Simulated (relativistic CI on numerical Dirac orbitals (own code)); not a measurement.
Computed by Dirac-Coulomb-Breit CI, separate exchange-only KLI orbitals for each configuration, QED by a radiative potential, unscaled Slater integrals (own radial code, finite nucleus).

The strongest absorption lines from the ground level of an ion, among the configurations computed and to levels below about 409 eV (vacuum wavelength in Å, gf): 30.372 (0.0024), 30.378 (0.00016), 30.448 (2.5e-05), 30.482 (1.1), 30.499 (3.3e-05), 30.858 (1.2e-05), 30.945 (9.5e-05), 32.040 (2.1e-05).

**Question.** Which ion is it?
A. Md XLVI
B. Bk XLII
C. Db L
D. Mt LIV

**Answer.** A. Md XLVI has 56 electrons and the ground level 4s2.4p6.4d10.4f10 5I_8; the strongest line goes to 4s2.4p6.4d9.4f11 5K°_9. The pattern of lines fixes the number of electrons, and along that sequence the line energies rise steadily with the charge (about as its square where n changes within one kind of shell, about linearly where n is kept but much faster in heavy ions where fine structure, which grows about as Z⁴, sets the gap, and irregularly where shells cross), which fixes Z. Configurations outside the model, such as inner-shell arrays, can give stronger lines. At this charge energies of transitions that change n are usually good to better than 1 %, and those within a shell (Δn = 0) to a few per cent.

LS names give the leading component of a level, which can be under half, so a name can repeat, a term be missing and a line seem to break the LS rules.

The calculation behind this took 1.8 s (wall time) on one thread (processor not recorded).
